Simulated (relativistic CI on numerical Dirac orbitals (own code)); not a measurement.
# What each ingredient does to the levels of Rg92+

Base calculation: Dirac-Coulomb-Breit CI, orbitals from a KLI potential per configuration, model QED, unscaled Slater integrals.

Configuration list (outside the closed core [Ne]): 3s2 3p6 3d, 3s2 3p5 3d2, 3s 3p6 3d2, 3s2 3p6 4s, 3s2 3p6 4p, 3s2 3p6 4d, 3s2 3p5 3d 4s, 3s2 3p6 4f, 3s2 3p5 3d 4p, 3s2 3p5 3d 4d, 3s2 3p5 3d 4f, 3s2 3p6 5s, 3s 3p6 3d 4s, 3s2 3p6 5p, 3s2 3p6 5d, 3s2 3p6 5f, 3s2 3p6 5g, 3s 3p6 3d 4p, 3s 3p6 4s2, 3p6 3d2 4p, 3s2 3p5 3d 5s, 3p6 3d3, 3p5 3d4, 3p5 3d3 4s, 3p6 3d2 4s, 3p5 3d2 4s2. Double excitations out of closed p, d and f shells are left out; levels of such configurations are missing from the list, as are those of other unlisted configurations, and high levels can miss mixing partners. These lack a partner that the ground configuration has and come out too high: 3s2 3p5 3d 4p, 3s2 3p5 3d 4d, 3s2 3p5 3d 4f, 3s2 3p5 3d 5s.

The lowest level and the first level of each name with at least 55 % of one term (blank where a level has no safe partner in the second run):

```csv
Level,Base (eV),Shift (eV)
3s2 3p6 3d 2D_3/2,0.00,0.00
3s2 3p5 3d2 4D°_1/2,447.44,+5.54
3s2 3p6 3d 2D_5/2,502.99,-0.96
3s2 3p5 3d2 4G°_9/2,933.32,+4.63
3s2 3p5 3d2 2H°_11/2,949.65,+4.63
3s2 3p5 3d2 2G°_9/2,980.82,+4.63
3s2 3p5 3d2 2F°_5/2,1023.49,+4.63
3s2 3p5 3d2 2P°_1/2,1032.89,+4.64
3s2 3p5 3d2 4G°_11/2,1433.41,+3.71
3s 3p6 3d2 4F_3/2,3625.21,+24.76
3s2 3p5 3d2 2H°_9/2,3714.93,+5.75
3s 3p6 3d2 4F_7/2,4121.76,+23.83
3s 3p6 3d2 4P_3/2,4139.96,+23.83
3s 3p6 3d2 2G_9/2,4148.44,+23.83
3s 3p6 3d2 2F_5/2,4156.59,+23.85
3s 3p6 3d2 2G_7/2,4164.83,+23.85
3s 3p6 3d2 2P_1/2,4181.79,+23.85
3s 3p6 3d2 4F_9/2,4624.17,+22.90
```

At this charge energies of transitions that change n are usually good to better than 1 %, and those within a shell (Δn = 0) to a few per cent.

(1) One thing was changed in a second run, which moved the levels as shown. Which?
A. Breit term removed
B. configuration mixing switched off
C. QED terms removed
D. P86 correlation estimate
E. one mean potential for all configurations

Results:

(1) C. QED terms removed. QED shifts follow the density of s (and p1/2) electrons at the nucleus, so configurations move by their count of such electrons; where none moves, the smaller shifts of p3/2 electrons and of j = l + 1/2 against j = l − 1/2 set the pattern.

LS names give the leading component of a level, which can be under half, so a name can repeat, a term be missing and a line seem to break the LS rules.

Timing: of two timed runs behind this, the shorter took 0.73 s of wall time and the longer 1.5 s, on one thread of Arm Neoverse V2. The hosts were shared with other jobs, which can slow a run.
